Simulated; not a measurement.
Total energies of C₁₃H₃₀Si₁₃ from the program at PBE-D4/def2-SVP, gas phase (1 Eh = 27.2114 eV = 2625.5 kJ/mol). The reference geometry is relaxed at r2SCAN-D4/def2-SVP.

```xyz
56

Si    1.425    0.228   -2.608
Si    3.463    1.300    0.220
Si    1.797    4.013   -1.976
Si   -1.542    2.236   -1.228
Si    0.501    3.306    1.597
C     2.256   -1.838   -0.062
C     0.393   -2.928   -2.148
C    -1.481   -1.336   -1.240
C    -0.066   -2.718    0.381
C     0.241   -0.146    0.730
C    -1.958    1.015    1.899
C    -1.973   -1.427    1.268
C    -3.637   -0.200   -0.273
Si    2.900    1.930   -1.967
Si    1.990   -1.920   -1.950
Si    3.883   -0.975    0.413
Si   -0.352    0.216   -1.071
Si    1.461    1.174    1.433
Si   -0.096    3.958   -0.573
Si   -3.022    1.473    0.381
Si   -1.314    2.543    2.830
C     0.937   -1.584    0.748
C    -0.654   -2.639   -1.052
C    -2.591   -1.328   -0.151
C    -1.207   -2.737    1.389
C    -1.047   -0.241    1.671
H     0.888    0.357   -4.002
H     4.428    2.225    0.896
H     1.369    4.341   -3.376
H     2.738    5.090   -1.521
H    -2.107    2.384   -2.609
H     1.437    4.250    2.287
H     2.509   -2.896    0.164
H    -0.051   -2.784   -3.149
H     0.675   -3.996   -2.090
H    -1.961   -1.361   -2.236
H     0.492   -3.670    0.457
H    -2.737    0.655    2.605
H    -2.808   -1.435    1.993
H    -3.991   -0.118   -1.316
H    -4.523   -0.478    0.328
H     4.109    1.981   -2.855
H     3.151   -2.613   -2.594
H     4.969   -1.554   -0.444
H     4.220   -1.271    1.845
H     1.807    0.725    2.830
H    -0.783    5.292   -0.580
H    -4.166    2.340    0.810
H    -2.468    3.480    3.017
H    -0.821    2.142    4.191
H     1.194   -1.758    1.814
H    -1.395   -3.464   -1.108
H    -3.145   -2.279   -0.294
H    -1.877   -3.593    1.195
H    -0.811   -2.857    2.413
H    -0.645   -0.513    2.670
```

| state | geometry | energy (Eh) |
| --- | --- | --- |
| charge 0 singlet | reference | -4273.01358 |
| charge 1 doublet | reference | -4272.74909 |
| charge 1 doublet | relaxed at r2SCAN-D4/def2-SVP | -4272.75988 |
| charge -1 doublet | reference | -4273.01786 |
| charge -1 doublet | relaxed at r2SCAN-D4/def2-SVP | -4273.02663 |
| free Si atom (triplet) | – | -289.12416 |
| free C atom (triplet) | – | -37.75124 |
| free H atom (doublet) | – | -0.49863 |

Single mean-field runs in def2-SVP are fitted with def2-universal-jkfit.

Task: Work out the vertical ionisation energy to the doublet.

Result: E(charge 1 doublet) − E(charge 0 singlet) = -4272.74909 − (-4273.01358) = 0.26449 Eh = 7.20 eV. For comparison, −ε of the highest occupied level is 5.45 eV at this level, 1.75 eV less.

Task: Work out the vertical electron affinity, to the doublet.

Result: E(charge 0 singlet) − E(charge -1 doublet) = -4273.01358 − (-4273.01786) = 0.00428 Eh = 0.12 eV. The basis lacks diffuse functions, which makes affinities too small.

Task: Give the fundamental gap IE − EA, the Mulliken electronegativity (IE + EA)/2 and the hardness (IE − EA)/2.

Result: From the values in Eh: IE − EA = 0.26449 − 0.00428 = 0.26021 Eh = 7.08 eV; (IE + EA)/2 = 3.66 eV; (IE − EA)/2 = 3.54 eV. The HOMO–LUMO gap of the same run is 3.88 eV, 3.20 eV smaller than the fundamental gap.

Task: How much does the charge 1 doublet relax, and what is the adiabatic ionisation energy?

Result: Relaxation: -4272.74909 − (-4272.75988) = 0.01079 Eh = 0.29 eV. Adiabatic ionisation energy: 0.25370 Eh = 6.90 eV, without zero-point energy. 

Task: How much does the charge -1 doublet relax, and what is the adiabatic electron affinity?

Result: Relaxation: -4273.01786 − (-4273.02663) = 0.00877 Eh = 0.24 eV. Adiabatic electron affinity: 0.01305 Eh = 0.36 eV, without zero-point energy. 

Task: What is the binding energy per atom against free atoms?

Result: Atoms: 13 × (-289.12416) + 13 × (-37.75124) + 30 × (-0.49863) = -4264.33910 Eh. Binding: -4264.33910 − (-4273.01358) = 8.67448 Eh = 236.04 eV, or 4.22 eV for each of 56 atoms (no zero-point energy, no counterpoise term).

At PBE-D4/def2-SVP the gap within one spin of the charge 1 doublet nearly closes, so an electron or hole may be smeared out by delocalisation error. At PBE-D4/def2-SVP the gap within one spin of the charge -1 doublet nearly closes, so an electron or hole may be smeared out by delocalisation error. At PBE-D4/def2-SVP the highest occupied level of the charge -1 doublet lies above zero (up to 1.50 eV). Energy differences disagree on whether the electron is bound (positive means bound): 0.12 eV (vertical, to the charge 0 singlet, at PBE-D4/def2-SVP), but -0.06 eV at PBE0-D4/def2-SVP. At PBE-D4/def2-SVP the highest occupied level of the relaxed charge -1 doublet lies above zero (up to 0.98 eV). By energy differences its removal costs 0.36 eV (each at its own geometry, to the charge 0 singlet, at PBE-D4/def2-SVP); self-interaction error and the lack of diffuse functions both raise the level.

Time and hardware: 5 timed runs behind this (PBE-D4/def2-SVP single point; inputs of 56 atoms) took 7 to 8.5 s of wall time each (median 8 s), on one NVIDIA H100 GPU, with 2 threads of AMD EPYC 7R13. Launch command: `dft run in.yaml --threads 2 --pin off --events-out ev --progress --plain --max-ram 32768MiB --backend cuda --devices 0, --max-vram 18GiB`. The hosts and some GPUs were shared, and the program was a development build.
